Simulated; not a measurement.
Reactions of CH5F2NOSi, SMILES `OC(F)(F)N[SiH3]`.

Isolated molecules relaxed with PBE0-D4/def2-TZVP; ΔE leaves out vibrations. CCSD(T)/CBS is the MP2 limit (def2-TZVPP, def2-QZVPP) plus CCSD(T) − MP2 in def2-TZVPP, frozen cores. This one scheme is used for every species. DFT in def2-TZVPP. For As outer-core shells are correlated without core-valence functions, which leaves a few kJ/mol of doubt a bond. Scalar relativity is left out up to krypton. One conformer a species, not always the lowest.

```tsv
reaction	CCSD(T)/CBS(def2) (eV)
`OC(F)(F)N[SiH3]` + silanol → disiloxane + `NC(O)(F)F`	?
`OC(F)(F)N[SiH3]` + NH₃ → `NC(O)(F)F` + `N[SiH3]`	0.07
`OC(F)(F)N[SiH3]` + `C=C=CCl` → `C=C=C([SiH3])Cl` + `NC(O)(F)F`	0.35
`OC(F)(F)N[SiH3]` + `N[AsH2]` → `N[AsH][SiH3]` + `NC(O)(F)F`	0.22
`OC(F)(F)N[SiH3]` + `FC1CO1` → `F[C@H]1O[C@H]1[SiH3]` + `NC(O)(F)F`	?
`OC(F)(F)N[SiH3]` + `N#CO` → `N#CO[SiH3]` + `NC(O)(F)F`	-0.46
`OC(F)(F)N[SiH3]` + `OC(F)F` → `FC(F)O[SiH3]` + `NC(O)(F)F`	-0.34
```

Fill in the missing values. (Best estimate.)

Computed: `OC(F)(F)N[SiH3]` + silanol → disiloxane + `NC(O)(F)F`: -0.59 eV; `OC(F)(F)N[SiH3]` + `FC1CO1` → `F[C@H]1O[C@H]1[SiH3]` + `NC(O)(F)F`: +0.59 eV.

Largest T1 diagnostic: 0.014, for `N#CO`.

Wall times of runs on species here (4 to 11 atoms): PBE0-D4/def2-TZVPP single point (16 runs), 0.46 to 4.9 s each; PBE0-D4/def2-TZVP vibrational analysis (13 runs), 7.5 s to 3.5 min each. They ran on 2 to 4 threads of various AMD EPYC, Arm Neoverse and Intel Xeon processors (where recorded). Some hosts were shared, so the times are rough. The program was a development build.
